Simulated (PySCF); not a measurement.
Metadifluorobenzene, C6H4F2.
Numbering: `[F:1][c:2]1[cH:3][cH:4][cH:5][c:6]([F:7])[cH:8]1` (hydrogens: H9 on C3; H10 on C4; H11 on C5; H12 on C8)

Computed with PySCF at wB97X-D/pcSseg-2, non-relativistic, on one gas-phase PBE0-D3(BJ)/def2-TZVP geometry that isn't relaxed in the solvent. The solvent is an IEF-PCM continuum (Bondi radii, 1.10 Å for H, scaled by 1.2). Specific hydrogen bonds and non-electrostatic terms are outside this model.

Gas phase at wB97X-D/pcSseg-2: HOMO -9.16 eV, LUMO 1.06 eV, dipole 1.50 D.

Q: What does the continuum do to the energy, the frontier levels and the dipole at wB97X-D/pcSseg-2 in chloroform?

A: 
```
   solvent      ε  E(solvent) − E(gas) (kcal/mol)  polarisation term (kcal/mol)  distortion of the solute (kcal/mol)  HOMO (eV)  LUMO (eV)  dipole (D)
chloroform  4.711                           -2.26                         -2.46                                 0.20      -9.08       1.18        1.80
```

Polarisation term: ½ Σ q·V over the induced surface charges. Distortion: the rise of the solute's own energy as its density leaves the gas-phase optimum.

Q: Which radius a makes the point-dipole formula ΔE = −[(ε − 1)/(2ε + 1)]·μ²/a³ give the value in chloroform, with the gas-phase dipole?

A: μ = 0.590 au and |ΔE| = 0.00360 Eh give a = 1.72 Å; the farthest nucleus lies 2.69 Å from the centroid of the nuclei, so such a sphere wouldn't even hold the nuclei. The formula assumes a rigid point dipole at the centre of a sphere.

wB97X-D is run here without its empirical dispersion term; that term would change no orbital, density or response property at a fixed geometry.

Time and hardware: of two timed runs behind this (wB97X-D/pcSseg-2 NMR shielding; inputs of 12 atoms), the shorter took 59 s of wall time and the longer 64 s, on 2 threads of Intel Xeon Platinum 8259CL. The hosts were shared with other jobs, which can slow a run.
